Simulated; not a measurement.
Start from `[SiH3]C1B[SiH2][SiH2]1` and change one atom or group to get `ClC1B[SiH2][SiH2]1`.

PBE0-D4/def2-TZVP geometries, multiplicity 1.

```
                                          property  `[SiH3]C1B[SiH2][SiH2]1`
             HOMO–LUMO gap (B3LYP/def2-TZVPP) / eV                      4.99
               LUMO energy (B3LYP/def2-TZVPP) / eV                     -1.75
size of the dipole moment (ωB97M-V/def2-TZVPP) / D                      0.48
                HOMO energy (PBE0/def2-TZVPP) / eV                     -6.93
               HOMO energy (B3LYP/def2-TZVPP) / eV                     -6.74
                 HOMO energy (PBE/def2-TZVPP) / eV                     -5.97
```

(1) Give the same properties after the change, and the shifts. (Best estimate.)

Answers

(1) The calculation gave: 
```tsv
property	`ClC1B[SiH2][SiH2]1`	shift
HOMO–LUMO gap (B3LYP/def2-TZVPP) / eV	4.93	-0.06
LUMO energy (B3LYP/def2-TZVPP) / eV	-1.92	-0.17
size of the dipole moment (ωB97M-V/def2-TZVPP) / D	2.07	1.59
HOMO energy (PBE0/def2-TZVPP) / eV	-7.07	-0.14
HOMO energy (B3LYP/def2-TZVPP) / eV	-6.85	-0.11
HOMO energy (PBE/def2-TZVPP) / eV	-6.04	-0.07
```

Dipoles are sizes alone; their direction can turn.

B3LYP here is the variant with VWN-RPA as its local correlation; programs differ in this.

Positive LUMOs are unbound, so they and the gaps depend on the basis.

Wall times of runs on species here (11 to 14 atoms): PBE0-D4/def2-TZVPP single point (2 runs), 5.5 to 6 s each; B97M-V/def2-TZVPP single point, 15 s; wB97M-V/def2-TZVPP single point (2 runs), 19 to 22 s each; PBE0-D4/def2-TZVP relaxation (2 runs), 57 to 69 s each; PBE0-D4/def2-TZVP vibrational analysis, 3.8 min. They ran on 4 threads of Arm Neoverse V1 (where recorded). Some hosts were shared, and the program was a development build.
